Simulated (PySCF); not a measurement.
# NMR parameters of Ga(TeMe2)Me3

Ga(TeMe2)Me3, C5H15GaTe, point group C1.

Bonds: Ga1-Te2, Ga1-C11, Ga1-C15, Ga1-C19, Te2-C3, Te2-C4. C3 carries H5, H6, H7; C4 carries H8, H9, H10; C11 carries H12, H13, H14; C15 carries H16, H17, H18; C19 carries H20, H21, H22.

GIAO calculations in PySCF 2.14 on the PBE0-D3(BJ)/def2-SVP structure: isolated species, scalar relativity only through the core potential, equivalent atoms averaged; basis pcSseg-1 (pcSseg-2 on Ga, def2-TZVP on Te).

Q: Give the isotropic shieldings (ppm) with B3LYP, PBE, PBE0.

A: 
| atoms | environment | B3LYP | PBE | PBE0 |
| --- | --- | --- | --- | --- |
| Ga1 | Ga bonded to 3 C, Te | 1266 | 1223 | 1305 |
| C3/C4 | carbon bonded to Te, 3 H | 172.8 | 173.0 | 178.7 |
| C11/C15/C19 | carbon bonded to Ga, 3 H | 186.4 | 186.8 | 192.1 |
| H5/H6/H7/H8/H9/H10 | hydrogen on a carbon bonded to Te | 29.85 | 29.66 | 29.75 |
| H12/H13/H14/H16/H17/H18/H20/H21/H22 | hydrogen on a carbon bonded to Ga | 31.67 | 31.44 | 31.58 |
| HOMO–LUMO gap (eV) | – | 5.32 | 3.87 | 5.75 |

Q: And the chemical shifts, against references computed in the same way?

A: 
```json
{"atoms": "Ga1", "nucleus, reference": "71Ga, [Ga(H2O)6]3+", "B3LYP": "533", "PBE": "524", "PBE0": "512"}
{"atoms": "C3/C4", "nucleus, reference": "13C, TMS", "B3LYP": "6.4", "PBE": "7.0", "PBE0": "5.7"}
{"atoms": "C11/C15/C19", "nucleus, reference": "13C, TMS", "B3LYP": "-7.1", "PBE": "-6.8", "PBE0": "-7.7"}
{"atoms": "H5/H6/H7/H8/H9/H10", "nucleus, reference": "1H, TMS", "B3LYP": "1.53", "PBE": "1.54", "PBE0": "1.52"}
{"atoms": "H12/H13/H14/H16/H17/H18/H20/H21/H22", "nucleus, reference": "1H, TMS", "B3LYP": "-0.29", "PBE": "-0.24", "PBE0": "-0.31"}
```

Q: Which part of the shielding of Ga1 depends on the functional?

A: Diamagnetic: B3LYP 2644, PBE 2644, PBE0 2645 ppm; paramagnetic: B3LYP -1378, PBE -1421, PBE0 -1340 ppm. The diamagnetic part, set mainly by inner electrons, hardly moves; the paramagnetic part goes with low-lying magnetically allowed excitations and carries the spread.

Te is described by an effective core potential, so it has no shielding of its own here; spin–orbit effects on the atoms bonded to it, which can be large, are absent, and the values of these neighbours are rough. Relativistic effects, spin–orbit coupling among them, are left out; they matter for Ga and for the light atoms bonded to it.

Timing: 3 timed runs behind this (inputs of 22 atoms) took 70 s to 1.7 min of wall time each, on one thread of Arm Neoverse V1. The hosts were shared, so the times are rough.
